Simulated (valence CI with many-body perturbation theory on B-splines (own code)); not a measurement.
## Rn5+ in three bases

Calculated by configuration interaction combined with many-body perturbation theory (CI+MBPT): three valence electrons over a frozen Dirac-Fock core [Xe] 4f14 5d10, radial functions for each j: 9 s, 9 p, 8 d, 6 f, 3 g, 1 h, with the one-electron correlation potential Σ1 (screened to all orders), the two-electron term Σ2, the three-electron term Σ3, Breit, model QED; selected single and double excitations, second order for the rest, scaled by the run's own slope (own B-spline code, finite nucleus).

Against measured spectra of neutral and singly charged lanthanides and actinides this method errs by a few hundred cm⁻¹ within a configuration and by up to about 5,000 between configurations. No measured levels were compared; by estimate levels hold to about 250 cm⁻¹ or 0.2 % of their energy and the worst to 1 %, as in measured heavy ions of charge 2 to 7; those with d or f electrons hold less well. The list stops below the first excitations out of the core.

The reference run has the lowest level 6s²6p ²P°_1/2 and an ionisation energy of 65.1113 eV. Its largest variational space holds 8288 state functions.

Names give the largest LS component (configuration and term), which can be under half, so a name can repeat, a term be missing and a line seem to break the LS rules; names also repeat where a configuration has a term twice. Letters in brackets count levels of one name in rising energy.

Changed runs:
A. basis 6 s, 6 p, 5 d, 3 f, 1 g
B. basis 5 s, 5 p, 4 d, 2 f

Excitation energies of the reference run in cm⁻¹, and shifts in cm⁻¹:

| Level | Reference | A | B |
| --- | --- | --- | --- |
| 6s²6p ²P°_3/2 | 44881 | -35 | -43 |
| 6s6p² ⁴P_1/2 | 105480 | -121 | -170 |
| 6s6p² ⁴P_3/2 | 136512 | -214 | -399 |
| 6s6p² ⁴P_5/2 [a] | 146679 | -141 | -202 |
| 6s6p² ²D_3/2 | 160421 | -58 | +45 |
| 6s6p² ²P_1/2 | 168543 | +36 | +315 |
| 6s6p² ⁴P_5/2 [b] | 185951 | -154 | -252 |
| 6s²6d ²D_3/2 | 195442 | -6.1 | +208 |
| 5f6s² ²F°_5/2 | 200225 | +308 | +1686 |
| 5f6s² ²F°_7/2 | 201318 | +311 | +1651 |
| 6s²6d ²D_5/2 | 206519 | -3.2 | +285 |
| 6s6p² ²S_1/2 | 213825 | +4.0 | +193 |
| Ionisation energy (eV) | 65.1113 | -0.0223 | -0.0588 |

Timing: 3 timed runs behind this took 76 s to 1.8 min of wall time each, on one thread of Arm Neoverse V1. The hosts were shared with other jobs.
